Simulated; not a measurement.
Gas-phase electronic energies from the program, PBE0-D4/def2-TZVP geometries. CBS: MP2 limit from def2 TZ/QZ plus the TZ coupled-cluster correction, frozen cores. This one scheme is used for every species. Functionals use def2-TZVPP. HSE06 is defined as in plane-wave codes. One conformer a species, not always the lowest.

`CB[CH2][AlH2]` + H₂O → `OB[CH2][AlH2]` + CH₄  (formal hydrolysis of a B–C bond)

```tsv
level	ΔE (kJ/mol)
HSE06-D4	-131.7
CCSD(T)/def2-TZVPP	-135.4
```

(1) What does CCSD(T)/CBS give? (An estimate is asked.)

(2) What do rigid-rotor, harmonic-oscillator terms from PBE0-D4/def2-TZVP frequencies (298.15 K, 1 bar) make of the CCSD(T)/CBS value? (Best estimate.)

Largest T1 diagnostic among the species: 0.012.

Answers

(1) The calculation gave: -130.6 kJ/mol. The listed levels differ from it by -1.1, -4.8 kJ/mol.

(2) The calculation gave: ΔZPE = +6.1 kJ/mol, ΔH = -126.6 kJ/mol, ΔS = -18 J/(mol·K), ΔG = -121.1 kJ/mol.

Leaving LDA and LC-ωPBE aside and taking each functional with its dispersion term where it has one, the values, not all of them listed here, spread over 13.0 kJ/mol, from CAM-B3LYP-D4 to revPBE-D4. In def2-TZVPP, CCSD(T) changes the Hartree–Fock value by +12.1 kJ/mol (the triples alone add +0.6 kJ/mol) and MP2 changes it by +12.3 kJ/mol.

CCSD(T)/CBS has its own doubt, a few kJ/mol and more with outer-core shells, so smaller differences from it don't rank the levels.

Wall times of runs on species here (3 to 12 atoms): revPBE-D4/def2-TZVPP single point (4 runs), 0.2 to 2.9 s each; CAM-B3LYP-D4/def2-TZVPP single point (4 runs), 0.25 to 4.5 s each; LC-wPBE/def2-TZVPP single point (2 runs), 3.1 to 3.6 s each; PBE0-D4/def2-TZVP vibrational analysis (4 runs), 0.8 s to 2.7 min each. They ran on 2 threads of AMD EPYC 7B13 or Arm Neoverse V1 (where recorded). Some hosts were shared, and the program was a development build.
